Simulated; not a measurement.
Reactions of `CC1=C(I)C1`.

Calculated with an electronic-structure code (gas phase, PBE0-D4/def2-TZVP geometries, no zero-point term in ΔE). CBS: MP2 limit from def2 TZ/QZ plus the TZ coupled-cluster correction, frozen cores. This one scheme is used for every species, atoms too. Functionals use def2-TZVPP. B3LYP here is the variant with VWN-RPA as its local correlation; programs differ in this. Open shells (•) are unrestricted, without spin–orbit coupling. Spin–orbit coupling would lower the free atoms: a little for C; strongly for I. def2 core potentials past Kr. For I, W outer-core shells are correlated without core-valence functions, so the limit isn't a true one: a few kJ/mol of doubt a bond, and 10 to 20 or more in all where bonds break to atoms. One conformer a species, not always the lowest.

```json
{"reaction": "`CC1=C(I)C1` → `IC1=CC1` + `[CH2]` (triplet)", "PBE-D4 (kcal/mol)": "112.8", "B3LYP-D4 (kcal/mol)": "109.3", "HF/CBS(def2) (kcal/mol)": "75.7", "B2PLYP (kcal/mol)": "108.6", "CCSD(T)/CBS(def2) (kcal/mol)": "110.1"}
{"reaction": "`CC1=C(I)C1` + `[O]=[W](=[O])([OH])[F]` → `C[O][W](=[O])(=[O])[F]` + `IC1=CC1`", "PBE-D4 (kcal/mol)": "17.1", "B3LYP-D4 (kcal/mol)": "15.5", "HF/CBS(def2) (kcal/mol)": "14.1", "B2PLYP (kcal/mol)": "15.8", "CCSD(T)/CBS(def2) (kcal/mol)": "16.4"}
{"reaction": "`CC1=C(I)C1` + H₂ → `IC1=CC1` + CH₄", "PBE-D4 (kcal/mol)": "-8.5", "B3LYP-D4 (kcal/mol)": "-9.8", "HF/CBS(def2) (kcal/mol)": "-13.8", "B2PLYP (kcal/mol)": "-10.8", "CCSD(T)/CBS(def2) (kcal/mol)": "-10.1"}
{"reaction": "`CC1=C(I)C1` + H–F → `CC1=C(F)C1` + HI", "PBE-D4 (kcal/mol)": "12.5", "B3LYP-D4 (kcal/mol)": "12.6", "HF/CBS(def2) (kcal/mol)": "9.0", "B2PLYP (kcal/mol)": "13.3", "CCSD(T)/CBS(def2) (kcal/mol)": "16.7"}
{"reaction": "`CC1=C(I)C1` → `C=CC(=C)I`", "PBE-D4 (kcal/mol)": "-25.1", "B3LYP-D4 (kcal/mol)": "-29.7", "HF/CBS(def2) (kcal/mol)": "-30.1", "B2PLYP (kcal/mol)": "-28.3", "CCSD(T)/CBS(def2) (kcal/mol)": "-29.7"}
{"reaction": "`CC1=C(I)C1` → 4 C• + 5 H• + I•", "PBE-D4 (kcal/mol)": "975.0", "B3LYP-D4 (kcal/mol)": "939.3", "HF/CBS(def2) (kcal/mol)": "676.8", "B2PLYP (kcal/mol)": "931.0", "CCSD(T)/CBS(def2) (kcal/mol)": "938.8"}
{"reaction": "`CC1=C(I)C1` + `CC(F)S` → `CSC(C)F` + `IC1=CC1`", "PBE-D4 (kcal/mol)": "7.8", "B3LYP-D4 (kcal/mol)": "7.7", "HF/CBS(def2) (kcal/mol)": "8.5", "B2PLYP (kcal/mol)": "7.9", "CCSD(T)/CBS(def2) (kcal/mol)": "6.9"}
{"reaction": "`CC1=C(I)C1` + HCl → `CC1=C(Cl)C1` + HI", "PBE-D4 (kcal/mol)": "4.5", "B3LYP-D4 (kcal/mol)": "5.0", "HF/CBS(def2) (kcal/mol)": "4.3", "B2PLYP (kcal/mol)": "5.4", "CCSD(T)/CBS(def2) (kcal/mol)": "6.8"}
```

Largest T1 diagnostic: 0.023, for `[O]=[W](=[O])([OH])[F]`.

Wall-clock times of runs on species here (2 to 12 atoms): PBE-D4/def2-TZVPP single point (15 runs), 0.1 to 7 s each; PBE0-D4/def2-TZVPP single point (15 runs), 0.05 to 7 s each; B3LYP-D4/def2-TZVPP single point (15 runs), 0.1 to 9 s each; PBE0-D4/def2-TZVP relaxation (15 runs), 0.15 s to 1.9 min each; PBE0-D4/def2-TZVP vibrational analysis (12 runs), 0.15 s to 4.3 min each; CCSD(T)/def2-TZVPP single point (15 runs), 0.1 s to 7.4 min each. They ran on 2 to 4 threads of various AMD EPYC, Arm Neoverse and Intel Xeon processors (where recorded). Some hosts were shared with other jobs. The program was a development build.
